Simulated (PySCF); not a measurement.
Pa(53+) (protactinium, charge +53): LDA calculation

Configuration: [Kr] 4d2, high-spin 3F determinant. Calculation: PySCF 2.14, in an even-tempered Gaussian basis (18 s from 7.4 bohr⁻², ratio 2.5; 14 p from 9.7 bohr⁻², ratio 2.5; 8 d from 9.7 bohr⁻², ratio 2.5; 4 f from 39 bohr⁻², ratio 2.7; 3 g from 59 bohr⁻², ratio 2.7); the spin-free X2C one-electron Hamiltonian (Gaussian nucleus).

| Item | Value |
| --- | --- |
| Total energy | -25090.25 hartree |
| One-electron energy | -29572.07 hartree |
| Hartree (Coulomb) energy | 4826.05 hartree |
| Exchange-correlation energy | -344.23 hartree |
| ⟨S²⟩ | 2.0000 |
| ⟨L²⟩ | 12.000 |
| Sum of ⟨r⟩ | 6.138 bohr |
| Sum of ⟨r²⟩ | 1.562 bohr² |

```
shell  electrons  mean orbital energy (hartree)  spread (hartree)  rms radius, mean of both spins (bohr)
 1s α          1                    -4231.67150                 0                                 0.0156
 1s β          1                    -4231.66670                 0                                 0.0156
 2s α          1                     -872.56174                 0                                 0.0629
 2s β          1                     -872.44750                 0                                 0.0629
 2p α          3                     -750.65001                 0                                 0.0591
 2p β          3                     -750.55080                 0                                 0.0591
 3s α          1                     -293.74909                 0                                  0.159
 3s β          1                     -293.67087                 0                                  0.159
 3p α          3                     -259.38275                 0                                  0.163
 3p β          3                     -259.29889                 0                                  0.163
 3d α          5                     -227.73300           0.01580                                  0.148
 3d β          5                     -227.62681           0.09014                                  0.148
 4s α          1                     -137.31835                 0                                  0.319
 4s β          1                     -137.05129                 0                                  0.319
 4p α          3                     -124.57068                 0                                  0.336
 4p β          3                     -124.31071                 0                                  0.336
 4d α          2                     -112.21558                 0                                  0.333
```

Spin-orbit coupling is strong in this species (close to jj coupling), so the high-spin LS determinant is a model state, not a physical level.

Densities and radii are taken from the X2C orbitals without a picture-change correction, which distorts them close to the nucleus.
